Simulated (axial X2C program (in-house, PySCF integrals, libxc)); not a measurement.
## Curves of BrEsBr from open-shell CI on f10 s1

Calculated with an axial X2C code built on PySCF integrals: two-component X2C with atomic mean-field Coulomb and Gaunt terms, basis Br dyall-v3z, Es dyall-v3z (cores contracted in-house). Orbitals come from Hartree–Fock averaged over the configuration Es f10 s1; CI then distributes these electrons over the f, s shells of Es.

Scan along the symmetric stretch (R is each bond); masses Br 78.918 u, Es 252.083 u, Br 78.918 u. Energies in cm⁻¹ from the lowest point; levels are followed by energy order within each Ω. Lowest level at 2.704 Å: 100% f10 s1.

```tsv
R (Å)	(1)Ω=17/2	(1)Ω=15/2	(1)Ω=13/2	(1)Ω=11/2	(1)Ω=9/2	(1)Ω=7/2	(1)Ω=5/2
2.515	3611	4342	4686	4770	4800	4856	4944
2.609	795	1457	1765	1851	1888	1944	2025
2.704	0	595	874	961	1003	1058	1132
2.812	869	1396	1645	1733	1778	1831	1896
2.920	3031	3495	3719	3806	3853	3903	3960
3.042	6475	6878	7077	7161	7209	7254	7303
3.191	11517	11856	12028	12108	12154	12194	12234
```

Task: Fit the curves (1)Ω=17/2, (1)Ω=15/2, (1)Ω=13/2, (1)Ω=11/2, (1)Ω=9/2, (1)Ω=7/2, (1)Ω=5/2 near their minima.

Result: From the open-shell CI curves, Te from the lowest:

| level | Te (cm⁻¹) | Re (Å) | ωe (cm⁻¹) |
| --- | --- | --- | --- |
| (1)Ω=17/2 | 0 | 2.702 | 187.0 |
| (1)Ω=15/2 | 595 | 2.706 | 186.0 |
| (1)Ω=13/2 | 873 | 2.708 | 185.7 |
| (1)Ω=11/2 | 960 | 2.708 | 185.6 |
| (1)Ω=9/2 | 1002 | 2.708 | 185.6 |
| (1)Ω=7/2 | 1057 | 2.708 | 185.5 |
| (1)Ω=5/2 | 1131 | 2.708 | 185.3 |

Without dynamic correlation distances can be off by several hundredths of an Å (long for ionic bonds, short for multiple bonds) and the wavenumbers are rough.

The 7 lowest curves are shown; the next is (1)Ω=3/2, from 1204 cm⁻¹.

There is no dynamic correlation: spin–orbit spacings and, for f shells, spacings inside one term are the most reliable numbers, splittings between terms come out too wide, and energies between configurations are not reliable, so the lowest level need not be the ground state of the molecule. At most 4 roots were kept for each Ω > 0 (twice that for Ω = 0) within 2.2 eV of the lowest, so higher up levels can be missing between those listed; levels with Ω > 0 are doubly degenerate and listed once, Ω = 0 levels singly. The molecule was held linear; bending was not examined.

Run times: 9 timed runs behind this (inputs of 3 atoms) took 13 s to 4.6 min of wall time each (median 20 s), on one thread of Arm Neoverse N1. The hosts were shared, so the times are rough.
